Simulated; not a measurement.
Consider the substitution at a C–F bond: `[CH3][AlH][CH2]F` + H₂S → `[CH3][AlH][CH2]S` + H–F.

Gas-phase electronic energies from the program, PBE0-D4/def2-TZVP geometries. CCSD(T)/CBS adds triple-zeta CCSD(T) − MP2 to the extrapolated MP2 energy (def2 sets, frozen cores). This one scheme is used for every species. Functionals use def2-TZVPP. HSE06 is defined as in plane-wave codes. One conformer a species, not always the lowest. Close contacts that the SMILES don't draw, and that count in the energies: S···Al 2.50 Å in `[CH3][AlH][CH2]S`.

`[CH3][AlH][CH2]F`:

```xyz
10

C     1.242    0.692    0.989
Al   -0.564    0.171    0.463
C    -0.818   -0.780   -1.260
F    -2.159   -1.090   -1.511
H     1.509    0.245    1.953
H     2.008    0.404    0.265
H     1.306    1.776    1.129
H    -1.822    0.489    1.376
H    -0.249   -1.720   -1.294
H    -0.451   -0.187   -2.109
```

H₂S:

```xyz
3

S     0.567   -0.155    0.195
H     0.066    0.238   -0.985
H    -0.633   -0.083    0.790
```

`[CH3][AlH][CH2]S`:

Cartesian coordinates in Å:
```
C -0.996 -0.639 1.507
Al 0.384 0.301 0.495
C 0.034 0.823 -1.361
S 0.931 -0.767 -1.699
H -0.572 -1.429 2.132
H -1.523 0.049 2.176
H -1.745 -1.094 0.853
H 1.781 0.763 1.099
H -0.975 0.653 -1.739
H 0.500 1.634 -1.915
H 2.180 -0.294 -1.547
```

H–F:

Z-matrix (Å, degrees):
```
F
H 1 0.920
```

Problem. Is it downhill or uphill in electronic energy at CCSD(T)/CBS, and by how much? (Best estimate.)

Solution. Computed: Downhill: ΔE = -88.6 kJ/mol.

Problem. What do these levels give: LDA (SPW92), HSE06-D4, PBE, PBE0, r2SCANh, CCSD(T)/def2-SVP? (An estimate is asked.)

Solution. The program gave: LDA (SPW92) -89.4, HSE06-D4 -87.0, PBE -77.7, PBE0 -81.1, r2SCANh -83.8, CCSD(T)/def2-SVP -66.5 kJ/mol.

Largest T1 diagnostic among the species: 0.011.

At CCSD(T), def2-SVP lies +22.0 kJ/mol from the extrapolated value and def2-TZVPP +3.8 kJ/mol. From BLYP to BHLYP (50 % exact exchange), in def2-TZVPP and without D4, ΔE moves by −6.6 kJ/mol. The D4 term adds −10.8 kJ/mol with B3LYP and −5.7 kJ/mol with PBE0; it sums over pairs of atoms, weighted by their polarisabilities, and B3LYP, whose exchange is more repulsive, gets the larger term.

B3LYP here is the variant with VWN-RPA as its local correlation; programs differ in this.

Wall times of runs on species here (2 to 11 atoms): PBE0-D4/def2-TZVPP single point (4 runs), 0.15 to 5 s each; CCSD(T)/def2-SVP single point (4 runs), 0.15 to 4.4 s each; PBE0-D4/def2-TZVP relaxation (4 runs), 0.6 to 69 s each; CCSD(T)/def2-TZVPP single point (4 runs), 0.25 s to 8 min each; PBE0-D4/def2-TZVP vibrational analysis (4 runs), 1.2 s to 3.6 min each. They ran on 2 threads of Arm Neoverse V1 or Arm Neoverse V2 (where recorded). Some hosts were shared with other jobs. The program was a development build.
